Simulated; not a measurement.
Bond length: PBE against B3LYP (VWN5) for 8 species with Si–H bonds (Å; each level at its own relaxed geometries; where no basis is named, def2-TZVP; DFT functionals carry a dispersion term only where D3 is named).

```
species                                                                  quantity    PBE
-----------------------------------------------------------------  --------------  -----
[H8NSi3]+, singlet                                                 mean Si–H bond  1.485
neopentasilane (SMILES [SiH3][Si]([SiH3])([SiH3])[SiH3]), singlet  mean Si–H bond  1.497
Cl2H4O2Si2 (SMILES O[Si@H](Cl)[Si@H](O)Cl), singlet                mean Si–H bond  1.488
disilylmethane (SMILES [SiH3]C[SiH3]), singlet                     mean Si–H bond  1.497
[C2H7Si]+, singlet                                                 mean Si–H bond  1.487
H8O2Si3 (SMILES O[Si](O)([SiH3])[SiH3]), singlet                   mean Si–H bond  1.498
H8Si5, [SiH3][Si@@H]1[SiH]=[SiH][SiH2]1 (C1), singlet              mean Si–H bond  1.499
F2H6Si3, F[SiH](F)[SiH2][SiH3] (Cs), singlet                       mean Si–H bond  1.496
```

Here [H8NSi3]+ is the cation (SiH3)2N–SiH2+ and [C2H7Si]+ is dimethylsilylium, (CH3)2SiH+.

Q: Predict the sign and size of the difference between PBE and B3LYP (VWN5) for these rows.

A: Over these rows PBE lies above B3LYP (VWN5) in 8 and below it in 0. Mean signed difference +0.013 Å (median +0.013), mean absolute 0.013 Å. Range: +0.013 (neopentasilane (SMILES [SiH3][Si]([SiH3])([SiH3])[SiH3]), singlet) to +0.015 ([C2H7Si]+, singlet); nearest: neopentasilane (SMILES [SiH3][Si]([SiH3])([SiH3])[SiH3]), singlet; disilylmethane (SMILES [SiH3]C[SiH3]), singlet; H8O2Si3 (SMILES O[Si](O)([SiH3])[SiH3]), singlet; F2H6Si3, F[SiH](F)[SiH2][SiH3] (Cs), singlet.

```csv
species,quantity,PBE,B3LYP (VWN5),PBE − B3LYP (VWN5)
"[H8NSi3]+, singlet",mean Si–H bond,1.485,1.471,+0.014
"neopentasilane (SMILES [SiH3][Si]([SiH3])([SiH3])[SiH3]), singlet",mean Si–H bond,1.497,1.484,+0.013
"Cl2H4O2Si2 (SMILES O[Si@H](Cl)[Si@H](O)Cl), singlet",mean Si–H bond,1.488,1.474,+0.014
"disilylmethane (SMILES [SiH3]C[SiH3]), singlet",mean Si–H bond,1.497,1.484,+0.013
"[C2H7Si]+, singlet",mean Si–H bond,1.487,1.472,+0.015
"H8O2Si3 (SMILES O[Si](O)([SiH3])[SiH3]), singlet",mean Si–H bond,1.498,1.485,+0.013
"H8Si5, [SiH3][Si@@H]1[SiH]=[SiH][SiH2]1 (C1), singlet",mean Si–H bond,1.499,1.485,+0.014
"F2H6Si3, F[SiH](F)[SiH2][SiH3] (Cs), singlet",mean Si–H bond,1.496,1.483,+0.013
```

B3LYP (VWN5) is itself an approximate functional, so these are differences between two approximations. How the rows were picked: each rests on the lowest structure that B3LYP (VWN5) found for a species, here main-group singlets alone whose bonds of this kind lie within 0.06 Å of each other, and only if it has the bonds drawn (isomer and cluster sets apart). 16 such values of this class stand on points that pass the checks (modes over 15 cm⁻¹, clear bonding, no singlet with degenerate open orbitals and, where defined, T1 under 0.022 for singlets or 0.03 for open shells and <S²> within 0.1 of the pure value); species with a large T1 in CCSD(T) are not taken. For 15 of them PBE reaches like points (same bonds, angles within 12°, torsions within 30°, angle sums at three-coordinate atoms within 8°) that pass too; the other 1 are left out, so the spread may be understated. These 8, one a species, are a random draw from those not tabulated elsewhere. Differences are taken before rounding.
